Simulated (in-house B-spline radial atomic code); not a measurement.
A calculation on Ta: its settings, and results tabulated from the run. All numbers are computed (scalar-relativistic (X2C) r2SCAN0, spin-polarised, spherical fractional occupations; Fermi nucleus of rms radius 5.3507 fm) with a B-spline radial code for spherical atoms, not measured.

Command:
```bash
python run_scf.py task.json out
```
Settings (nuclear radius in fm, mass in u):
```
Z                73
configuration    [Xe] 4f14 5d3 6s2
hamiltonian      x2c
method           r2scan0
spin_polarised   True
nucleus          fermi
rms_radius       5.3507
atomic_mass      180.948
speed_of_light   137.035999084
```

Output (hartree, bohr):
```
 radial grid: 77 intervals, B-splines of order 8, outer radius 50 bohr

 iter        energy (Eh)    residual
    1      -15605.118432    1.81e-01
    2      -15605.135475    8.98e-03
    3      -15605.137474    3.98e-03
    4      -15605.137766    1.30e-03
    5      -15605.137703    2.21e-03
    6      -15605.137827    2.17e-04
    7      -15605.137829    8.49e-05
    8      -15605.137829    1.63e-05
    9      -15605.137829    1.94e-06
   10      -15605.137829    8.88e-07
   11      -15605.137829    2.00e-07

 total energy                    -15605.13783
 kinetic                           17523.9508
 electron-nucleus                 -38939.8758
 Hartree                            6131.3712
 exact exchange                      -78.8261
 exchange-correlation               -241.7579

 orbital      occ     eigenvalue          <r>       <r^2>       <1/r>       r_max
 1s up      1.000     -2475.5396    0.0178705 0.000447099     93.4745     0.01074
 1s down    1.000     -2475.5401    0.0178705 0.000447099     93.4745     0.01074
 2s up      1.000      -427.2467    0.0781453  0.00728646     21.8221     0.06666
 2s down    1.000      -427.2405    0.0781449  0.00728641     21.8223     0.06666
 2p up      3.000      -375.4770    0.0700291   0.0060087     18.3859     0.05419
 2p down    3.000      -375.4720    0.0700286  0.00600861      18.386     0.05419
 3s up      1.000       -98.7195     0.204022   0.0477418     7.86507      0.1886
 3s down    1.000       -98.7197      0.20402   0.0477409     7.86503      0.1886
 3p up      3.000       -83.1174     0.203943   0.0483423      6.9439      0.1862
 3p down    3.000       -83.1172     0.203941    0.048341     6.94387      0.1862
 3d up      5.000       -64.3178     0.185624   0.0404066     6.46755       0.152
 3d down    5.000       -64.3146      0.18563    0.040409     6.46732       0.152
 4s up      1.000       -20.5717      0.45899    0.237981     3.24318      0.4295
 4s down    1.000       -20.5677     0.459046    0.238035     3.24258      0.4295
 4p up      3.000       -15.3882      0.48682    0.269761     2.87645      0.4493
 4p down    3.000       -15.3847     0.486865    0.269797     2.87594      0.4493
 4d up      5.000        -8.5672     0.523621    0.318033     2.53215      0.4623
 4d down    5.000        -8.5619     0.523616    0.317965     2.53182      0.4624
 5s up      1.000        -2.8908      1.11196     1.39169     1.21545      0.9948
 5s down    1.000        -2.8379      1.10218     1.36551     1.22747      0.9911
 5p up      3.000        -1.6150      1.30386     1.93336     1.00632       1.129
 5p down    3.000        -1.5331      1.28518     1.87588     1.02238        1.12
 4f up      7.000        -1.0753     0.638436    0.518589     2.00194      0.4432
 4f down    7.000        -1.0655     0.632793    0.506188      2.0112       0.443
 5d up      3.000        -0.1727      2.20244     5.93094    0.601813       1.588
 6s up      1.000        -0.2493      3.22116     11.8026    0.395595       2.739
 6s down    1.000        -0.1986      3.53737     14.3016    0.354761       2.926

 Slater integrals (Eh)
   F0(5d up,5d up)               0.415847
   F2(5d up,5d up)               0.206086
   F4(5d up,5d up)               0.132743
   F0(5d up,6s up)               0.320817
   G2(5d up,6s up)               0.101011
   F0(5d up,6s down)             0.299712
   F0(6s up,6s up)               0.280112
   F0(6s up,6s down)             0.266856
   F0(6s down,6s down)           0.255479
```


Caution: exact exchange at fractional occupations of open shells leaves self-interaction of up to several eV.

One-electron X2C: radii and densities carry no picture-change correction, so inner-shell <1/r> comes out high (for 1s by about 2 % at Z = 33, 5 % at 54, 10 % at 75, 30 % at 118) and <r> low.

Run time: the run behind this took 0.83 s (wall time) on one thread (processor not recorded).
